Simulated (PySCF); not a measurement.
Geometry:
```tsv
atom	x (Å)	y (Å)	z (Å)
Ru1	-0.071	0.450	-0.511
C2	0.772	-0.742	1.187
C3	-0.597	-1.097	1.052
C4	-1.397	0.059	1.265
C5	-0.507	1.150	1.547
C6	0.827	0.659	1.503
H7	1.616	-1.420	1.074
H8	-0.959	-2.085	0.772
H9	-2.484	0.101	1.237
H10	-0.802	2.174	1.773
H11	1.729	1.238	1.695
C12	1.479	0.740	-1.514
O13	2.446	0.916	-2.094
C14	-0.944	1.848	-1.391
O15	-1.484	2.731	-1.879
S16	-0.819	-1.087	-2.207
C17	0.217	-2.364	-1.851
N18	0.921	-3.255	-1.581
```

Geometry: PBE0-D3(BJ)/def2-SVP; GIAO shifts from PySCF 2.14, gas phase, scalar relativity only through the core potential, averaged over equivalent atoms.

At PBE0/pcSseg-1 (def2-TZVP on Ru) (276 basis functions, 6.1 min wall time (5 min CPU) on 1 thread of an Intel Xeon, shared host):
| atoms | δ (ppm) |
| --- | --- |
| C12/C14 | 222.5 |
| C17 | 128.8 |
| C2/C3/C4/C5/C6 | 94.3 |
| H7/H8/H9/H10/H11 | 5.25 |
| O13/O15 | 419.2 |
| S16 | -345.9 |
| N18 | 302.3 |

Scale: TMS for 13C (184.41 ppm), 1H (31.27 ppm); 17O (334.56 ppm) vs H2O; 33S (495.66 ppm) vs CS2; 15N (265.67 ppm) vs NH3 (reference shieldings calculated alike).

Q: Predict the values at B3LYP/pcSseg-1 (def2-TZVP on Ru) on the same geometry.

A: 
| atoms | δ at B3LYP/pcSseg-1 (def2-TZVP on Ru) | change |
| --- | --- | --- |
| C12/C14 | 222.5 | +0.0 |
| C17 | 128.0 | -0.8 |
| C2/C3/C4/C5/C6 | 95.4 | +1.1 |
| H7/H8/H9/H10/H11 | 5.18 | -0.07 |
| O13/O15 | 420.0 | +0.8 |
| S16 | -325.9 | +20.0 |
| N18 | 305.3 | +3.0 |

Referencing at the same level of theory: 13C (σref 179.24), 1H (σref 31.38) against TMS; H2O for 17O (σref 334.04); 33S (σref 485.41) vs CS2; 15N (σref 263.54) against NH3.

The largest change is at S16 (sulfur bonded to C, Ru). Cost: 276 basis functions, 4.6 min wall time (4 min CPU) on 1 thread of an Intel Xeon, shared host. The order of the carbon signals is the same at both levels.

Ru is described by an effective core potential, so it has no shielding of its own here; spin–orbit effects on the atoms bonded to it, which can be large, are absent, and the values of these neighbours are rough. The averaged C atoms aren't alike in the static structure (σ from 66 to 99 ppm); the average presumes fast exchange among these sites. Unscaled 17O shifts of doubly bonded oxygen tend to come out too high, by tens of ppm or more. Experimental scales use liquid or dissolved standards, which lie at an offset from isolated NH3 (liquid NH3: subtract about 20 ppm) and H2O (liquid H2O: subtract about 36 ppm). Unscaled 15N shifts of sp2 nitrogen come out 20 to 40 ppm too high even then.
